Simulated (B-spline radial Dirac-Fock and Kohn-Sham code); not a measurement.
Calculated with an atomic code on a B-spline grid, using Dirac-Fock ΔSCF + Breit + QED. Free neutral atoms.

Problem. Order these X-ray lines by photon energy, lowest first.
A. Cf Lβ3
B. Hg Lγ6
C. Rn Lγ4
D. Fr Lγ6
E. Au Lγ5
F. Pu Lγ5

Solution. E (12965.9 eV), B (14201.0 eV), D (17839.3 eV), C (17925.6 eV), F (20700.0 eV), A (20893.5 eV).
